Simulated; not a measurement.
The numbers below are computed, except where a source is named.
Species: Rn II. Configuration: [Hg] 6p4 7f1 (not the ground configuration). Level of theory: Dirac Kohn-Sham, BLYP, spin-unpolarised, spherical densities, point nucleus; open shells are shared between the two j in proportion to 2j + 1 (a radial shooting solver on a logarithmic mesh with Libxc functionals).

Spin-orbit splittings of the eigenvalues, e(l+1/2) - e(l-1/2), with zeta = 2 splitting/(2l+1) and mean radii in bohr:

2p: occ. 6; splitting (eV) 2752; zeta (eV) 1835; <r> j=l-1/2 0.05102; <r> j=l+1/2 0.06045
3p: occ. 6; splitting (eV) 622.5; zeta (eV) 415.0; <r> j=l-1/2 0.1532; <r> j=l+1/2 0.1703
3d: occ. 10; splitting (eV) 130.3; zeta (eV) 52.11; <r> j=l-1/2 0.1475; <r> j=l+1/2 0.1526
4p: occ. 6; splitting (eV) 156.5; zeta (eV) 104.3; <r> j=l-1/2 0.3563; <r> j=l+1/2 0.3916
4d: occ. 10; splitting (eV) 29.14; zeta (eV) 11.66; <r> j=l-1/2 0.3924; <r> j=l+1/2 0.4034
4f: occ. 14; splitting (eV) 7.042; zeta (eV) 2.012; <r> j=l-1/2 0.4044; <r> j=l+1/2 0.4102
5p: occ. 6; splitting (eV) 32.79; zeta (eV) 21.86; <r> j=l-1/2 0.8110; <r> j=l+1/2 0.8952
5d: occ. 10; splitting (eV) 4.445; zeta (eV) 1.778; <r> j=l-1/2 1.055; <r> j=l+1/2 1.089
6p: occ. 4; splitting (eV) 4.365; zeta (eV) 2.910; <r> j=l-1/2 2.083; <r> j=l+1/2 2.332
7f: occ. 1; splitting (eV) 0.009349; zeta (eV) 0.002671; <r> j=l-1/2 17.47; <r> j=l+1/2 17.36

The calculation behind this took 1.2 s (wall time) on one thread (processor not recorded).
